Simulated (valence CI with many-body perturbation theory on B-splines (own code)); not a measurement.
Values are calculated unless marked as measured or tabulated.
**Level structure of Mc84+**

Level of theory: configuration interaction combined with many-body perturbation theory (CI+MBPT): three valence electrons over a frozen Dirac-Fock core [Ar] 3d10, a basis of 11 s, 11 p, 10 d, 8 f, 5 g, 2 h functions for each j, with the one-electron correlation potential Σ1, the two-electron term Σ2, the three-electron term Σ3, Breit, model QED; selected CI, second order for the rest, scaled by the run's own slope (own B-spline code, finite nucleus).

No measured spectrum was set against this ion. As an estimate, large intervals hold to a few tenths of a per cent, small ones and those within an open d or f shell to about a per cent. The list stops below the first excitations out of the core. The start configuration was taken from a lighter ion of the sequence.

Levels 1 to 45 of 96, with energies above the lowest level, (4s^2 4p1/2) J=1/2. "Leading %" is the weight of the configuration and term that name the level; weights of strongly mixed levels are sums over their largest components and can fall short. In the jj column 3d3/2^4 stands for four electrons in 3d with j = 3/2.

```csv
No.,Configuration,Term,J,E (eV),Leading %,Leading jj,Second component
1,4s2.4p,2P°,1/2,0.0,100,4s^2 4p1/2 (100 %),
2,4s.4p2,4P,1/2,217.9,47,4s 4p1/2^2 (100 %),33 % 4s.4p2 2S
3,4s2.4p,2P°,3/2,1133.0,100,4s^2 4p3/2 (100 %),
4,4s.4p2,4P,3/2,1323.0,86,4s 4p1/2 4p3/2 (100 %),11 % 4s.4p2 2D
5,4s.4p2,2D,5/2,1339.9,65,4s 4p1/2 4p3/2 (100 %),34 % 4s.4p2 4P
6,4s.4p2,2D,3/2,1359.8,54,4s 4p1/2 4p3/2 (96 %),39 % 4s.4p2 2P
7,4s.4p2,2P,1/2,1363.0,68,4s 4p1/2 4p3/2 (100 %),32 % 4s.4p2 4P
8,4s2.4d,2D,3/2,1454.0,95,4s^2 4d3/2 (95 %),
9,4p3,2P°,3/2,1577.2,47,4p1/2^2 4p3/2 (94 %),26 % 4p3 2D°
10,4s.4p.4d,4F°,3/2,1627.6,75,4s 4p1/2 4d3/2 (98 %),19 % 4s.4p.4d 2D°
11,4s.4p.4d,2F°,5/2,1644.4,37,4s 4p1/2 4d3/2 (100 %),37 % 4s.4p.4d 4F°
12,4s2.4d,2D,5/2,1647.7,99,4s^2 4d5/2 (99 %),
13,4s.4p.4d,4D°,1/2,1668.5,52,4s 4p1/2 4d3/2 (100 %),42 % 4s.4p.4d 2P°
14,4s.4p.4d,2P°,3/2,1673.8,33,4s 4p1/2 4d3/2 (96 %),26 % 4s.4p.4d 4D°
15,4s.4p.4d,4P°,5/2,1839.3,38,4s 4p1/2 4d5/2 (100 %),32 % 4s.4p.4d 4D°
16,4s.4p.4d,2F°,7/2,1853.3,42,4s 4p1/2 4d5/2 (99 %),36 % 4s.4p.4d 4F°
17,4s.4p.4d,2F°,5/2,1863.7,50,4s 4p1/2 4d5/2 (99 %),24 % 4s.4p.4d 2D°
18,4s.4p.4d,2P°,3/2,1866.2,40,4s 4p1/2 4d5/2 (99 %),30 % 4s.4p.4d 2D°
19,4p2.4d,2D,3/2,1876.3,43,4p1/2^2 4d3/2 (99 %),32 % 4p2.4d 4F
20,4s2.4f,2F°,5/2,1965.1,99,4s^2 4f5/2 (99 %),
21,4s2.4f,2F°,7/2,2029.7,99,4s^2 4f7/2 (99 %),
22,4p2.4d,2D,5/2,2085.9,37,4p1/2^2 4d5/2 (97 %),18 % 4p2.4d 4D
23,4s.4p.4f,4G,5/2,2153.6,67,4s 4p1/2 4f5/2 (99 %),11 % 4s.4p.4f 2F
24,4s.4p.4f,2G,7/2,2168.5,37,4s 4p1/2 4f5/2 (99 %),36 % 4s.4p.4f 4G
25,4s.4p.4f,2D,5/2,2177.4,31,4s 4p1/2 4f5/2 (99 %),25 % 4s.4p.4f 2F
26,4s.4p.4f,4F,3/2,2178.0,46,4s 4p1/2 4f5/2 (100 %),42 % 4s.4p.4f 2D
27,4s.4p.4f,4D,7/2,2222.0,39,4s 4p1/2 4f7/2 (100 %),28 % 4s.4p.4f 4F
28,4s.4p.4f,2G,9/2,2236.9,42,4s 4p1/2 4f7/2 (100 %),32 % 4s.4p.4f 4G
29,4s.4p.4f,2G,7/2,2241.5,43,4s 4p1/2 4f7/2 (99 %),28 % 4s.4p.4f 2F
30,4s.4p.4f,2D,5/2,2244.4,42,4s 4p1/2 4f7/2 (97 %),29 % 4s.4p.4f 2F
31,4p2.4f,2F°,5/2,2399.5,42,4p1/2^2 4f5/2 (100 %),29 % 4p2.4f 4G°
32,4s.4p2,4P,5/2,2464.8,65,4s 4p3/2^2 (100 %),35 % 4s.4p2 2D
33,4p2.4f,2F°,7/2,2468.4,38,4p1/2^2 4f7/2 (100 %),17 % 4p2.4f 4F°
34,4s.4p2,2S,1/2,2495.3,67,4s 4p3/2^2 (100 %),21 % 4s.4p2 4P
35,4s.4p2,2P,3/2,2500.1,57,4s 4p3/2^2 (100 %),32 % 4s.4p2 2D
36,4p3,4S°,3/2,2700.5,54,4p1/2 4p3/2^2 (98 %),44 % 4p3 2D°
37,4p3,2D°,5/2,2703.0,93,4p1/2 4p3/2^2 (93 %),
38,4p3,2P°,1/2,2718.2,95,4p1/2 4p3/2^2 (95 %),
39,4s.4p.4d,4D°,3/2,2777.1,45,4s 4p3/2 4d3/2 (100 %),33 % 4s.4p.4d 4P°
40,4s.4p.4d,4P°,1/2,2777.7,82,4s 4p3/2 4d3/2 (100 %),16 % 4s.4p.4d 4D°
41,4s.4p.4d,4D°,5/2,2778.6,42,4s 4p3/2 4d3/2 (96 %),25 % 4s.4p.4d 4F°
42,4s.4p.4d,2F°,7/2,2785.9,47,4s 4p3/2 4d3/2 (99 %),42 % 4s.4p.4d 4F°
43,4s.4p.4d,2D°,3/2,2808.0,58,4s 4p3/2 4d3/2 (98 %),17 % 4s.4p.4d 4P°
44,4s.4p.4d,2F°,5/2,2813.8,63,4s 4p3/2 4d3/2 (97 %),16 % 4s.4p.4d 2D°
45,4s.4p.4d,2P°,1/2,2817.4,69,4s 4p3/2 4d3/2 (96 %),23 % 4s.4p.4d 4D°
```

The ionisation energy to 4s2 1S_0 of the next ion comes out as 8428.4 eV. All 96 levels together are meant to be complete up to 3384.4 eV.

The calculation behind this took 81 s of wall time on one thread of Arm Neoverse V1. The host was shared with other jobs.
